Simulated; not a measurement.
Input:

Input:
```yaml
crystal:
  periodic: [false, false, false]
  atoms:
    - {symbol: O, position_ang: [-1.41870754, 0.58902210, 0.00232765]}
    - {symbol: Se, position_ang: [0.01180350, -0.30243437, 0.00972876]}
    - {symbol: O, position_ang: [1.36854264, 0.69632397, -0.04367488]}
basis:
  gaussian:
    orbitals: def2-TZVPD
hamiltonian:
  xc: {name: r2SCAN}
total_charge: -1
magnetization: {spin_polarized: true, initial_magnetization: 1}
output: {forces: true}
```

Problem. Predict the final energy.

Solution. -2552.00157 Eh (r2SCAN/def2-TZVPD). The basis has 137 functions.
